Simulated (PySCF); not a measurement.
Frontier levels across methods

Species: C4H6GeO.
Geometry (PBE0-D3(BJ)/def2-SVP, Å), atoms numbered from 1 in this order:
```
atom  x, y, z in Å
Ge1    2.1101    0.0671   -0.0844
C2     0.1876    0.0217    0.1063
C3    -0.6405    0.1331    1.1924
C4    -1.9771    0.0154    0.7029
C5    -1.8617   -0.1553   -0.6446
O6    -0.5677   -0.1536   -1.0115
H7     2.5314    1.2317   -0.9971
H8     2.6202   -1.2514   -0.6910
H9     2.6952    0.2622    1.3231
H10   -0.3269    0.2815    2.2240
H11   -2.9010    0.0533    1.2760
H12   -2.5879   -0.2866   -1.4431
```

Basis pcSseg-1 throughout (PySCF), one geometry. Isolated species at its PBE0-D3(BJ)/def2-SVP geometry, gas phase. The calculation is non-relativistic, for germanium too.

Question: How do the orbital energies, the gap and the dipole change with the method?

Answer: 
| method | kind | HOMO (eV) | LUMO (eV) | gap (eV) | μ (D) | SCF cycles |
| --- | --- | --- | --- | --- | --- | --- |
| BLYP | GGA | -5.53 | -0.89 | 4.64 | 0.76 | 14 |
| B97-D | GGA | -5.64 | -0.96 | 4.67 | 0.79 | 13 |
| KT3 | GGA | -5.67 | -0.98 | 4.68 | 0.73 | 13 |
| OPBE | GGA | -5.67 | -0.92 | 4.75 | 0.73 | 13 |
| KT2 | GGA | -5.69 | -1.03 | 4.65 | 0.75 | 13 |
| PBE | GGA | -5.71 | -1.03 | 4.68 | 0.74 | 14 |
| BP86 | GGA | -5.82 | -1.14 | 4.68 | 0.76 | 14 |
| LDA | LDA | -5.90 | -1.24 | 4.66 | 0.74 | 14 |
| B97-2 | global hybrid | -6.49 | -0.18 | 6.31 | 0.80 | 12 |
| B3LYP | global hybrid | -6.51 | -0.33 | 6.18 | 0.80 | 12 |
| PBE0 | global hybrid | -6.74 | -0.13 | 6.61 | 0.79 | 12 |
| mPW1PW91 | global hybrid | -6.76 | -0.15 | 6.61 | 0.80 | 12 |
| BHandHLYP | global hybrid | -7.56 | 0.90 | 8.46 | 0.86 | 11 |
| CAM-B3LYP | range-separated hybrid | -7.97 | 1.01 | 8.98 | 0.78 | 11 |
| wB97X-D | range-separated hybrid | -8.54 | 1.63 | 10.17 | 0.78 | 12 |
| HF | Hartree–Fock | -8.73 | 3.43 | 12.16 | 0.97 | 11 |
| LC-wPBE | range-separated hybrid | -9.33 | 2.09 | 11.42 | 0.73 | 11 |

The HOMO spans 3.80 eV, from BLYP down to LC-wPBE, and the gap runs from 4.64 eV (BLYP) to 12.16 eV (HF). Over the methods BLYP (0 %), B97-D (0 %), KT3 (0 %), OPBE (0 %), KT2 (0 %), PBE (0 %), BP86 (0 %), LDA (0 %), B97-2 (21 %), B3LYP (20 %), PBE0 (25 %), mPW1PW91 (25 %), BHandHLYP (50 %), HF (100 %), a straight line through the gap against the share of exact exchange rises by 0.75 eV for each 10 % (correlation coefficient 1.000). The dipole ranges from 0.73 D (OPBE) to 0.97 D (HF). This basis has no diffuse functions.

Run times: 15 timed runs behind this (inputs of 12 atoms) took 8 to 28 s of wall time each (median 21 s), on one thread (processor not recorded). Of these: HF/pcSseg-1 NMR shielding, 8 s; B3LYP/pcSseg-1 NMR shielding, 16 s; LDA/pcSseg-1 NMR shielding, 19 s; wB97X-D/pcSseg-1 NMR shielding, 21 s; PBE/pcSseg-1 NMR shielding, 23 s; LC-wPBE/pcSseg-1 NMR shielding, 28 s. This isn't a like-for-like benchmark.
